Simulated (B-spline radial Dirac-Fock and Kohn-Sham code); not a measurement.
**Energy-loss ionisation edge M5 (3d5/2) of Rf**

System: neutral rutherfordium, [Rn] 5f14 6d2 7s2 (predicted ground configuration). These are calculated numbers from a radial atomic solver; the model is the first Born approximation with generalised oscillator strengths from a Dirac-Hartree-Slater potential (longitudinal and transverse terms; continuum final states only, so no white lines or fine structure). The edge is taken at 5013.5 eV (orbital energy of the model).

Partial cross sections σ(β, Δ) in barn, integrated over a window Δ above the edge and up to the collection semi-angle β, for parallel illumination:

```
E₀ (kV)  β (mrad)  Δ = 25 eV  Δ = 50 eV  Δ = 100 eV  Δ = 200 eV  Δ = 300 eV
     60        10      0.204      0.620        1.52        3.22        4.75
     60       100       7.46       22.4        55.1         118         177
     80        20       1.01       3.08        7.57        16.1        23.8
     80       100       7.52       22.6        55.5         120         179
    100        10      0.357       1.09        2.67        5.66        8.36
    120         5      0.114      0.349       0.856        1.81        2.67
    120        10      0.434       1.32        3.25        6.89        10.2
    120        20       1.44       4.39        10.8        23.0        34.0
    120        50       4.45       13.5        33.3        71.4         107
    120       100          ?          ?           ?           ?           ?
    200         5      0.208      0.634        1.56        3.29        4.85
    200        20       2.08       6.36        15.7        33.4        49.6
    300        50       4.96       15.0        36.9        79.6         119
    300       100       6.23       18.5        45.2        97.8         147
```

Q: Give the row for 120 kV and 100 mrad.

A: 7.25 b for 25 eV, 21.7 b for 50 eV, 53.4 b for 100 eV, 115 b for 200 eV, 173 b for 300 eV.
